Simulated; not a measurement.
`BO[Si](C)(F)S` + `N=C([SiH3])Cl` → `C[Si](F)([SiH3])S` + `BOC(=N)Cl`  (redistribution)

Calculated with an electronic-structure code (gas phase, PBE0-D4/def2-TZVP geometries, no zero-point term in ΔE). CCSD(T)/CBS adds triple-zeta CCSD(T) − MP2 to the extrapolated MP2 energy (def2 sets, frozen cores). DFT in def2-TZVPP. B3LYP here is the variant with VWN-RPA as its local correlation; programs differ in this. One conformer a species, not always the lowest.

```csv
level,ΔE (kJ/mol),difference from CCSD(T)/CBS
PBE-D4,141.3,-33.2
r2SCAN-D4,161.8,-12.7
PBE0-D4,147.8,-26.7
B3LYP-D4,166.5,-8.0
ωB97X-V,158.4,-16.1
ωB97M-V,169.2,-5.3
B2PLYP,172.3,-2.2
PBE,140.8,-33.7
r2SCAN,161.8,-12.7
PBE0,147.5,-27.0
B3LYP,165.7,-8.8
HF/def2-TZVPP,183.6,9.1
MP2/def2-TZVPP,178.3,3.8
SCS-MP2/def2-TZVPP,179.5,5.0
CCSD/def2-TZVPP,172.9,-1.6
CCSD(T)/def2-TZVPP,170.5,-4.0
HF/def2-QZVPP,185.6,11.1
MP2/def2-QZVPP,181.3,6.8
SCS-MP2/def2-QZVPP,182.6,8.1
HF/CBS(def2),185.9,11.4
MP2/CBS(def2),182.2,7.7
CCSD/CBS(def2),176.9,2.4
CCSD(T)/CBS,174.5,0
```

Largest T1 diagnostic among the species: 0.014.

From PBE to PBE0 (25 % exact exchange), in def2-TZVPP and without D4, ΔE moves by +6.7 kJ/mol. In def2-TZVPP, CCSD(T) changes the Hartree–Fock value by −13.1 kJ/mol (the triples alone add −2.4 kJ/mol) and MP2 changes it by −5.3 kJ/mol.

CCSD(T)/CBS has its own doubt, a few kJ/mol and more with outer-core shells, so smaller differences from it don't rank the levels.

Wall-clock times of runs on species here (8 to 12 atoms): PBE-D4/def2-TZVPP single point (4 runs), 1.8 to 8 s each on 2 to 4 threads, plus one NVIDIA H100 GPU for one of the runs; PBE0-D4/def2-TZVP vibrational analysis (2 runs), 3.9 to 4.1 min each on 2 threads. They ran on various AMD EPYC, Arm Neoverse and Intel Xeon processors. The hosts and some GPUs were shared, and the program was a development build.
